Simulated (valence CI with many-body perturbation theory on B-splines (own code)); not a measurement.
# Energy levels of Mc LXVI

Level of theory: valence CI with perturbative core correlation (CI+MBPT): four valence electrons over a frozen Dirac-Fock core [Kr] 4d10, radial functions for each j: 7 s, 7 p, 7 d, 7 f, 4 g, 2 h, with the one-electron correlation potential Σ1, the two-electron term Σ2, the three-electron term Σ3, Breit, model QED; selected CI, second order for the rest, scaled by the run's own slope (own B-spline code, finite nucleus).

The last digits are not significant, and no measured levels were compared; by estimate large intervals hold to a few tenths of a per cent, small ones and those within an open d or f shell to about a per cent. The list stops below the first excitations out of the core. The start configuration was taken from a lighter ion of the sequence.

Levels 46 to 90 of 107, with energies above the lowest level, (4f5/2^4) J=4. "Leading %" is the weight of the configuration and term that name the level; weights of strongly mixed levels are sums over their largest components and can fall short. In the jj column 3d3/2^4 stands for four electrons in 3d with j = 3/2. Lifetimes count E1, E2, E3, M1 and M2 decay at the calculated energies, and are blank where another channel may lead or the interval is too uncertain; long ones can be off by a factor of two.

```tsv
No.	Configuration	Term	J	E (cm⁻¹)	Leading %	Second component	Lifetime	Leading jj
46	4f4	5D	2	950080	56	15 % 4f4 1D	518 ns	4f5/2^2 4f7/2^2 (98 %)
47	4f4	3H	5	956410	31	20 % 4f4 3G	1.13 μs	4f5/2^2 4f7/2^2 (94 %)
48	4f4	3F	3	957490	46	24 % 4f4 3G	907 ns	4f5/2^2 4f7/2^2 (97 %)
49	4f4	3G	4	958000	50	26 % 4f4 3H	1.40 μs	4f5/2^2 4f7/2^2 (99 %)
50	4f4	1L	8	963450	54	43 % 4f4 3K		4f5/2^2 4f7/2^2 (100 %)
51	4f4	3G	3	966430	34	20 % 4f4 1F		4f5/2^2 4f7/2^2 (97 %)
52	4f4	3K	7	980610	52	44 % 4f4 3I	1.56 μs	4f5/2^2 4f7/2^2 (100 %)
53	4f4	5D	0	980860	58	29 % 4f4 1S	349 ns	4f5/2^2 4f7/2^2 (98 %)
54	4f4	3H	5	1010600	40	27 % 4f4 3I	1.24 μs	4f5/2^2 4f7/2^2 (96 %)
55	4f4	1I	6	1016700	51	29 % 4f4 3I		4f5/2^2 4f7/2^2 (98 %)
56	4f4	3G	3	1019500	44	26 % 4f4 3D	767 ns	4f5/2^2 4f7/2^2 (97 %)
57	4f4	3G	4	1028900	29	27 % 4f4 3F	1.52 μs	4f5/2^2 4f7/2^2 (97 %)
58	4f4	3P	2	1030400	32	28 % 4f4 3F		4f5/2^2 4f7/2^2 (96 %)
59	4f4	3P	1	1051700	44	42 % 4f4 3D	691 ns	4f5/2^2 4f7/2^2 (97 %)
60	4f4	3H	4	1093600	48	19 % 4f4 1G	750 ns	4f5/2^2 4f7/2^2 (94 %)
61	4f4	3F	2	1108800	55	31 % 4f4 3P	555 ns	4f5/2^2 4f7/2^2 (95 %)
62	4f4	3H	6	1124400	68	19 % 4f4 1I	1.48 μs	4f5/2^2 4f7/2^2 (96 %)
63	4f4	1G	4	1166500	47	30 % 4f4 3F		4f5/2^2 4f7/2^2 (93 %)
64	4f4	5I	7	1189700	46	43 % 4f4 3K	285 ns	4f5/2 4f7/2^3 (98 %)
65	4f4	5I	8	1211000	47	24 % 4f4 1L	402 ns	4f5/2 4f7/2^3 (97 %)
66	4f4	3L	9	1257900	74	26 % 4f4 3M	677 ns	4f5/2 4f7/2^3 (100 %)
67	4f4	1D	2	1259000	36	20 % 4f4 3D	1.47 μs	4f5/2^2 4f7/2^2 (68 %)
68	4f4	3G	4	1260800	40	25 % 4f4 3H	299 ns	4f5/2 4f7/2^3 (97 %)
69	4f4	5F	5	1262200	28	21 % 4f4 3I	312 ns	4f5/2 4f7/2^3 (98 %)
70	4f4	3D	1	1268700	56	27 % 4f4 3P	334 ns	4f5/2 4f7/2^3 (100 %)
71	4f4	3F	3	1270800	38	36 % 4f4 3D	386 ns	4f5/2 4f7/2^3 (99 %)
72	4f4	3H	6	1271300	58	13 % 4f4 3I	507 ns	4f5/2 4f7/2^3 (95 %)
73	4f4	3P	2	1276400	33	27 % 4f4 3F	454 ns	4f5/2 4f7/2^3 (80 %)
74	4f4	3I	7	1296700	52	33 % 4f4 1K	655 ns	4f5/2 4f7/2^3 (99 %)
75	4f4	3M	10	1299400	62	38 % 4f4 1N	718 ns	4f5/2 4f7/2^3 (99 %)
76	4f4	1G	4	1314800	42	20 % 4f4 3F	453 ns	4f5/2 4f7/2^3 (97 %)
77	4f4	3H	5	1321000	30	25 % 4f4 5G	334 ns	4f5/2 4f7/2^3 (96 %)
78	4f4	3F	3	1325200	41	33 % 4f4 3G	284 ns	4f5/2 4f7/2^3 (97 %)
79	4f4	3H	6	1331300	28	27 % 4f4 1I	504 ns	4f5/2 4f7/2^3 (98 %)
80	4f4	3G	5	1337300	49	30 % 4f4 3H	523 ns	4f5/2 4f7/2^3 (97 %)
81	4f4	1I	6	1338900	32	28 % 4f4 3H	547 ns	4f5/2 4f7/2^3 (96 %)
82	4f4	3P	0	1342900	60	40 % 4f4 1S		4f5/2^2 4f7/2^2 (79 %)
83	4f4	1D	2	1347000	58	18 % 4f4 3F	632 ns	4f5/2 4f7/2^3 (93 %)
84	4f4	3H	4	1347200	30	28 % 4f4 1G	435 ns	4f5/2 4f7/2^3 (98 %)
85	4f4	3F	3	1358700	40	30 % 4f4 5D	358 ns	4f5/2 4f7/2^3 (98 %)
86	4f4	3K	8	1367200	50	44 % 4f4 1L	695 ns	4f5/2 4f7/2^3 (99 %)
87	4f4	3I	7	1387400	53	31 % 4f4 3K	649 ns	4f5/2 4f7/2^3 (99 %)
88	4f4	3H	4	1406500	44	32 % 4f4 3F	466 ns	4f5/2 4f7/2^3 (92 %)
89	4f4	3F	2	1422100	46	33 % 4f4 3P	384 ns	4f5/2 4f7/2^3 (97 %)
90	4f4	3D	1	1424700	41	35 % 4f4 3P	281 ns	4f5/2 4f7/2^3 (97 %)
```

Where two levels of one J and parity lie close, their mixing, g and order are uncertain.

The run behind this took 86 s of wall time on one thread of Intel Xeon at 2.3 GHz. The host was shared, so the time is rough.
